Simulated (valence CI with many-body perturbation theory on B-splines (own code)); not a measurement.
# Energy levels of Th LXXXV

Computed by configuration interaction combined with many-body perturbation theory (CI+MBPT): four valence electrons over a frozen Dirac-Fock core [He], a basis of 9 s, 9 p, 8 d, 6 f, 3 g, 1 h functions for each j, with the one-electron correlation potential Σ1, the two-electron term Σ2, the three-electron term Σ3, Breit, model QED; selected CI, second order for the rest, scaled by the run's own slope (own B-spline code, finite nucleus).

No measured spectrum was set against this ion. As an estimate, large intervals hold to a few tenths of a per cent, small ones and those within an open d or f shell to about a per cent.

Levels 1 to 40 of 40, with energies above the lowest level, (2s^2 2p1/2^2) J=0. "Leading %" is the weight of the configuration and term that name the level; weights of strongly mixed levels are sums over their largest components and can fall short, so below about 35 % the name and the second component can differ from the true leading terms, or belong to a minority configuration. In the jj column 3d3/2^4 stands for four electrons in 3d with j = 3/2.

| No. | Configuration | Term | J | E (Ry) | Leading % | Second component | Leading jj | g |
| --- | --- | --- | --- | --- | --- | --- | --- | --- |
| 1 | 2s2 2p2 | 3P | 0 | 0.0 | 68 | 32 % 2s2 2p2 1S | 2s^2 2p1/2^2 (100 %) |  |
| 2 | 2s2 2p2 | 3P | 1 | 263.1 | 100 |  | 2s^2 2p1/2 2p3/2 (100 %) | 1.452 |
| 3 | 2s2 2p2 | 1D | 2 | 264.3 | 66 | 34 % 2s2 2p2 3P | 2s^2 2p1/2 2p3/2 (100 %) | 1.109 |
| 4 | 2s 2p3 | 3P° | 2 | 294.3 | 49 | 24 % 2s 2p3 5S° | 2s 2p1/2^2 2p3/2 (100 %) | 1.455 |
| 5 | 2s 2p3 | 1P° | 1 | 302.8 | 32 | 29 % 2s 2p3 3D° | 2s 2p1/2^2 2p3/2 (100 %) | 1.107 |
| 6 | 2s2 2p2 | 3P | 2 | 530.8 | 66 | 34 % 2s2 2p2 1D | 2s^2 2p3/2^2 (99 %) | 1.276 |
| 7 | 2s2 2p2 | 1S | 0 | 537.0 | 67 | 32 % 2s2 2p2 3P | 2s^2 2p3/2^2 (99 %) |  |
| 8 | 2s 2p3 | 5S° | 2 | 554.9 | 51 | 46 % 2s 2p3 3D° | 2s 2p1/2 2p3/2^2 (100 %) | 1.530 |
| 9 | 2s 2p3 | 3D° | 3 | 558.3 | 100 |  | 2s 2p1/2 2p3/2^2 (100 %) | 1.271 |
| 10 | 2s 2p3 | 3P° | 0 | 565.2 | 100 |  | 2s 2p1/2 2p3/2^2 (100 %) |  |
| 11 | 2s 2p3 | 3S° | 1 | 567.3 | 54 | 44 % 2s 2p3 3D° | 2s 2p1/2 2p3/2^2 (100 %) | 1.288 |
| 12 | 2s 2p3 | 1D° | 2 | 567.7 | 74 | 21 % 2s 2p3 3D° | 2s 2p1/2 2p3/2^2 (100 %) | 1.023 |
| 13 | 2s 2p3 | 3P° | 1 | 568.2 | 65 | 33 % 2s 2p3 1P° | 2s 2p1/2 2p3/2^2 (100 %) | 1.259 |
| 14 | 2p4 | 3P | 2 | 600.7 | 67 | 32 % 2p4 1D | 2p1/2^2 2p3/2^2 (99 %) | 1.283 |
| 15 | 2p4 | 1S | 0 | 607.0 | 65 | 34 % 2p4 3P | 2p1/2^2 2p3/2^2 (99 %) |  |
| 16 | 2s 2p3 | 3P° | 2 | 828.4 | 50 | 20 % 2s 2p3 5S° | 2s 2p3/2^3 (100 %) | 1.426 |
| 17 | 2s 2p3 | 1P° | 1 | 836.8 | 35 | 26 % 2s 2p3 3D° | 2s 2p3/2^3 (100 %) | 1.128 |
| 18 | 2p4 | 3P | 1 | 865.9 | 100 |  | 2p1/2 2p3/2^3 (100 %) | 1.453 |
| 19 | 2p4 | 1D | 2 | 867.2 | 67 | 33 % 2p4 3P | 2p1/2 2p3/2^3 (100 %) | 1.103 |
| 20 | 2p4 | 3P | 0 | 1136.8 | 66 | 34 % 2p4 1S | 2p3/2^4 (100 %) |  |
| 21 | 2s2 2p 3s | 3P° | 0 | 1231.8 | 100 |  | 2s^2 2p1/2 3s (100 %) |  |
| 22 | 2s2 2p 3s | 3P° | 1 | 1232.0 | 67 | 33 % 2s2 2p 3s 1P° | 2s^2 2p1/2 3s (100 %) | 1.279 |
| 23 | 2s2 2p 3p | 3D | 1 | 1240.7 | 74 | 22 % 2s2 2p 3p 1P | 2s^2 2p1/2 3p1/2 (100 %) | 0.611 |
| 24 | 2s2 2p 3p | 3P | 0 | 1245.8 | 67 | 32 % 2s2 2p 3p 1S | 2s^2 2p1/2 3p1/2 (99 %) |  |
| 25 | 2s 2p2 3s | 5P | 1 | 1260.8 | 39 | 32 % 2s 2p2 3s 3S | 2s 2p1/2^2 3s (100 %) | 1.965 |
| 26 | 2s 2p2 3s | 3P | 0 | 1264.8 | 67 | 32 % 2s 2p2 3s 1S | 2s 2p1/2^2 3s (99 %) |  |
| 27 | 2s 2p2 3p | 3P° | 1 | 1270.6 | 33 | 20 % 2s 2p2 3p 5D° | 2s 2p1/2^2 3p1/2 (100 %) | 1.298 |
| 28 | 2s 2p2 3p | 3P° | 0 | 1270.8 | 54 | 39 % 2s 2p2 3p 5D° | 2s 2p1/2^2 3p1/2 (100 %) |  |
| 29 | 2s2 2p 3p | 3D | 2 | 1320.7 | 51 | 32 % 2s2 2p 3p 1D | 2s^2 2p1/2 3p3/2 (100 %) | 1.130 |
| 30 | 2s2 2p 3p | 3P | 1 | 1320.8 | 49 | 30 % 2s2 2p 3p 3S | 2s^2 2p1/2 3p3/2 (100 %) | 1.491 |
| 31 | 2s2 2p 3d | 3F° | 2 | 1326.7 | 75 | 20 % 2s2 2p 3d 1D° | 2s^2 2p1/2 3d3/2 (100 %) | 0.728 |
| 32 | 2s2 2p 3d | 3D° | 1 | 1328.8 | 50 | 33 % 2s2 2p 3d 1P° | 2s^2 2p1/2 3d3/2 (100 %) | 0.823 |
| 33 | 2s2 2p 3d | 3P° | 2 | 1346.6 | 43 | 32 % 2s2 2p 3d 3D° | 2s^2 2p1/2 3d5/2 (90 %) | 1.295 |
| 34 | 2s2 2p 3d | 3F° | 3 | 1347.1 | 45 | 33 % 2s2 2p 3d 1F° | 2s^2 2p1/2 3d5/2 (100 %) | 1.080 |
| 35 | 2s 2p2 3p | 3P° | 2 | 1350.2 | 35 | 16 % 2s 2p2 3p 5P° | 2s 2p1/2^2 3p3/2 (90 %) | 1.455 |
| 36 | 2s 2p2 3p | 3D° | 1 | 1350.5 | 29 | 22 % 2s 2p2 3p 1P° | 2s 2p1/2^2 3p3/2 (100 %) | 1.146 |
| 37 | 2s 2p2 3d | 3D | 1 | 1356.0 | 48 | 33 % 2s 2p2 3d 5F | 2s 2p1/2^2 3d3/2 (100 %) | 0.478 |
| 38 | 2s 2p2 3d | 3D | 2 | 1356.4 | 30 | 15 % 2s 2p2 3d 3F | 2s 2p1/2^2 3d3/2 (100 %) | 1.079 |
| 39 | 2s 2p2 3d | 3D | 3 | 1375.6 | 40 | 16 % 2s 2p2 3d 5D | 2s 2p1/2^2 3d5/2 (100 %) | 1.309 |
| 40 | 2s 2p2 3d | 3D | 2 | 1377.1 | 26 | 24 % 2s 2p2 3d 3F | 2s 2p1/2^2 3d5/2 (100 %) | 1.041 |

The ionisation energy to 2s2 2p 2P°_1/2 of the next ion comes out as 29414 eV (NIST: 29410 ± 200 eV (theoretical)). All 40 levels together are meant to be complete up to 1379.8 Ry.

Cost: the run behind this took 18 s of wall time on one thread of Arm Neoverse V1. The host was shared with other jobs.
